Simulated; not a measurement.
Kinetic energies: the exact non-interacting value of the Kohn-Sham orbitals and orbital-free approximations, in hartree. Species: Pd [Kr] 4d10; Tc [Kr] 4d5 5s2; Sn3+ [Kr] 4d10 5s1. Calculated with a radial shooting solver on a logarithmic mesh with Libxc functionals: non-relativistic Kohn-Sham, exchange-only LDA, spin-polarised, spherical densities, point nucleus. Every spin shell is full or empty, so the densities are truly spherical. Functionals are evaluated on that one density, not self-consistently.

functional           Pd       Tc     Sn3+
exact           4931.01  4198.37  6013.43
Thomas-Fermi     4663.2   3966.0   5695.2
von Weizsacker   2104.0   1833.1   2497.9
TF + vW          6767.2   5799.1   8193.1
TF + vW/9        4897.0   4169.6   5972.7
TF + vW/5        5084.0   4332.6   6194.7
LC94             4934.0   4201.3   6017.5
APBEK            4936.9   4204.0   6020.7
Perdew 92        4897.4   4170.0   5973.2
Thakkar          4903.9   4176.7   5979.0
Pearson          4884.1   4157.9   5958.1
LKT              5906.0   5051.6   7166.7
PG1              5697.8   4870.3   6919.5
DePristo-Kress   4926.5   4195.4   6007.7
Ernzerhof        4911.3   4182.4   5989.5

Time and hardware: 3 timed runs behind this took 0.3 s of wall time each, on one thread (processor not recorded).
